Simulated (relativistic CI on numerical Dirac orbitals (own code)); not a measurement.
**Level scheme of No¹⁸⁺**

Calculated at this level of theory: Dirac-Coulomb-Breit CI, orbitals from a KLI potential per configuration, QED by a radiative potential, unscaled Slater integrals (own radial code, finite nucleus).

Configurations in the expansion (outside the closed core [Xe] 4f14 5d10): 5f⁴6s², 5f³6s²6p, 5f⁶, 5f⁵6s, 5f⁴6s6p, 5f³6s6p², 5f⁵6p, 5f³6s²5g, 5f²6s²6p6d, 5f³6s²6d, 5f²6s²6p7s, 5f³6s²7s, 5f³6s²8s, 5f²6s²6f7s, 5f²6s²6p², 5f6s²6p³, 5f²6s6p³, 5f6s²5g6p², 5f6s²6p²6d, 5f6s²6p²7s, 5f²6s²7s², 5f6s²6p7s², 5f²6s6p7s², 5f6s²5g7s², 5f6s²6d7s². Double excitations out of closed p, d and f shells are left out; levels of such configurations are missing from the list, as are those of other unlisted configurations, and high levels can miss mixing partners.

The lowest level is 5f⁴6s² ⁵I4, with 63 % of that term; Hund's rules for 5f⁴6s² give ⁵I with J = 4, in agreement.

```csv
No.,Configuration,Term,J,E (eV),%,Lifetime (s)
1,5f⁴6s²,⁵I,4,0.0000,63,
2,5f⁴6s²,³F,2,1.8905,30,2.48e+02
3,5f⁴6s²,⁵I,5,2.2481,83,3.57e-03
4,5f⁴6s²,⁵I,6,3.6857,67,1.30e-02
5,5f⁴6s²,³G,4,3.8071,25,3.03e-03
6,5f⁴6s²,⁵F,1,3.8835,67,9.08e-03
7,5f⁴6s²,⁵F,3,4.4429,47,6.08e-03
8,5f³(4I°)6p,⁵K,5,4.4594,49,
9,5f⁴6s²,⁵I,7,4.4885,36,1.12e-01
10,5f⁴6s²,⁵G,2,4.6300,39,7.89e-03
11,5f⁴6s²,⁵G,3,4.8280,47,3.19e-03
12,5f⁴6s²,³K,8,4.9851,30,9.94e-01
13,5f⁴6s²,⁵S,2,5.3550,39,1.05e-02
14,5f⁴6s²,³G,5,5.7783,29,7.36e-03
15,5f⁴6s²,³K,6,6.1615,60,1.55e-03
16,5f⁴6s²,³P,0,6.3939,48,5.10e-01
17,5f⁴6s²,⁵F,4,6.4260,43,5.50e-03
18,5f³(4I°)6p,³H,4,6.6399,39,
19,5f⁴6s²,³L,7,6.7534,46,2.53e-03
20,5f⁴6s²,⁵I,8,7.2203,43,3.83e-03
21,5f⁴6s²,⁵F,2,7.5024,32,1.92e-03
22,5f⁴6s²,³H,4,7.5821,30,1.23e-03
23,5f³(4I°)6p,⁵K,6,7.7223,43,1.88e-03
24,5f⁴6s²,³G,3,7.7388,42,1.79e-03
25,5f⁴6s²,⁵G,4,7.7648,30,3.85e-03
26,5f⁴6s²,⁵F,5,8.0485,44,6.16e-03
27,5f⁴6s²,³P,1,8.0963,47,4.06e-03
28,5f⁴6s²,¹D,2,8.1536,25,2.93e-03
29,5f⁴6s²,³I,5,8.1603,27,1.81e-03
30,5f⁴6s²,⁵D,1,8.2188,62,3.90e-03
31,5f⁴6s²,⁵S,2,8.2246,28,3.14e-03
32,5f⁴6s²,³D,3,8.3634,26,6.43e-03
33,5f³(4I°)6p,⁵I,5,8.7552,25,3.71e-03
34,5f⁴6s²,⁵G,6,8.8242,34,3.49e-03
35,5f⁴6s²,³F,4,8.8267,49,2.40e-03
36,5f⁴6s²,³L,8,8.8583,64,5.88e-03
37,5f⁴6s²,³M,9,8.9408,66,3.32e-03
38,5f³(4F°)6p,³D,1,8.9672,30,7.22e-03
39,5f⁴6s²,³P,0,8.9759,87,6.52e-03
40,5f⁴6s²,³H,5,9.0865,49,2.74e-03
41,5f⁴6s²,³F,2,9.0982,35,1.38e-03
42,5f³(4G°)6p,⁵H,3,9.2653,23,5.75e-03
43,5f⁴6s²,³I,6,9.3930,53,3.39e-03
44,5f⁴6s²,⁵D,2,9.4486,49,4.69e-03
45,5f⁴6s²,³I,7,9.7256,20,2.77e-03
46,5f³(2G°)6p,³H,4,9.9099,28,4.20e-03
47,5f⁴6s²,³K,7,10.0517,55,1.24e-03
48,5f⁴6s²,³D,3,10.1893,27,5.47e-03
49,5f⁴6s²,³G,4,10.2084,18,2.45e-03
50,5f³(4I°)6p,³H,5,10.2679,19,1.52e-03
51,5f⁴6s²,³H,6,10.3197,48,3.89e-03
52,5f⁴6s²,³I,7,10.3205,36,3.93e-03
53,5f⁴6s²,⁵I,8,10.4690,31,1.30e-03
54,5f³(4F°)6p,⁵G,3,10.4790,29,6.50e-03
55,5f³(4F°)6p,⁵G,2,10.5074,24,5.52e-03
56,5f³(4S°)6p,⁵P,1,10.5873,38,6.77e-03
57,5f³(4G°)6p,³F,2,10.7326,27,5.11e-03
58,5f⁴6s²,³M,10,10.7536,72,2.75e-02
59,5f⁴6s²,³K,6,10.8693,20,3.71e-03
60,5f⁴6s²,³H,4,10.9806,29,1.63e-03
61,5f⁴6s²,³H,5,11.1119,53,2.54e-03
62,5f⁴6s²,³F,3,11.1347,51,1.47e-03
63,5f⁴6s²,³H,4,11.2713,33,1.96e-03
64,5f³(4I°)6p,³K,8,11.4182,25,1.35e-02
65,5f⁴6s²,¹H,5,11.4230,24,1.70e-03
66,5f⁴6s²,³K,6,11.5283,21,1.65e-03
67,5f⁴6s²,³F,2,11.6252,22,1.74e-03
68,5f⁴6s²,³G,3,11.7076,37,3.50e-03
69,5f⁴6s²,³D,1,11.7832,42,1.02e-03
70,5f⁴6s²,³P,2,11.8682,24,2.02e-03
```

Energies count from the lowest computed level; lifetimes are radiative, by E1, M1, E2, M2, E3 decay to levels of this space only; some are left blank where a channel outside the calculation adds to the decay or the decay crosses a small, uncertain gap. Percentages are summed over parent terms; the parents shown are those of the largest component, closed shells are left out there.

The mean weight of the leading LS term, summed over parents, in these 70 levels is 40 %, and that of the leading jj configuration (from the same eigenvectors) 66 %, so jj coupling describes them better and the LS labels are nominal.

At this charge transitions that keep the count of f electrons are usually good to a few per cent. Terms inside the open d or f shell come out 10 to 20 % too wide with unscaled integrals. Levels that differ in their count of f electrons can be misplaced by several ten thousand cm⁻¹, since the correlation energy of f electrons is missing or only estimated; rates across such gaps can be off by orders of magnitude.

LS names give the leading component of a level, which can be under half, so a name can repeat, a term be missing and a line seem to break the LS rules.

The calculation behind this took 7.4 s (wall time) on one thread of Intel Xeon 6975P-C (Granite Rapids). The host was shared with other jobs, which can slow a run.
